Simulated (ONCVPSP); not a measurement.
Building the ONCV potential for nickel (PBE, scalar-relativistic).

ONCVPSP 4.0.1 was run on this input:

```
# ATOM AND REFERENCE CONFIGURATION
# atsym  z   nc   nv     iexc    psfile
  Ni 28.00    5    3        4      upf
#
#   n    l    f
    1    0    2.00
    2    0    2.00
    2    1    6.00
    3    0    2.00
    3    1    6.00
    3    2    8.00
    4    0    1.50
    4    1    0.50
#
# PSEUDOPOTENTIAL AND OPTIMIZATION
# lmax
    3
#
#   l,   rc,      ep,       ncon, nbas, qcut
    0    1.75    0.00    5    9    3.90
    1    2.25    0.00    4    9    3.20
    2    1.55    0.00    4    8   10.50
    3    1.75    0.23    4    6    5.50
#
# LOCAL POTENTIAL
# lloc, lpopt,  rc(5),   dvloc0
    4    1    1.20    4.00
#
# VANDERBILT-KLEINMAN-BYLANDER PROJECTORs
# l, nproj, debl
    0    2    0.80
    1    2    1.00
    2    3    1.60
    3    2    4.00
#
# MODEL CORE CHARGE
# icmod, fcfact, rcfact
    3    4.50    1.20
#
# LOG DERIVATIVE ANALYSIS
# epsh1, epsh2, depsh
   -2.00    5.00    0.02
#
# OUTPUT GRID
# rlmax, drl
    6.00    0.01
#
# TEST CONFIGURATIONS
# ncnf
    4
# nvcnf
#   n    l    f
    3
    3    2    8.00
    4    0    2.00
    4    1    0.00
#
    3
    3    2    8.00
    4    0    1.00
    4    1    0.00
#
    3
    3    2    8.00
    4    0    0.00
    4    1    0.00
#
    3
    3    2    9.00
    4    0    1.00
    4    1    0.00
#
```

Command:

```bash
oncvpsp.x < Ni.dat > Ni.out
```

Resulting log (shortened: citation, most of the input echo, consistency checks and plot data are left out):

```
ONCVPSP  (Optimized Norm-Conservinng Vanderbilt PSeudopotential)
scalar-relativistic version 4.0.1

test_data: must have ncon+3 <= nbas <= ncon+5, l=   3
 for nproj=2
ERROR: test_data found   1 ERROR; stopping
```

The run stopped because the input breaks a rule of the program on the basis size: nbas must lie between ncon + 3 and ncon + 5.

The run took about 0.01 s on one core of a shared server CPU.
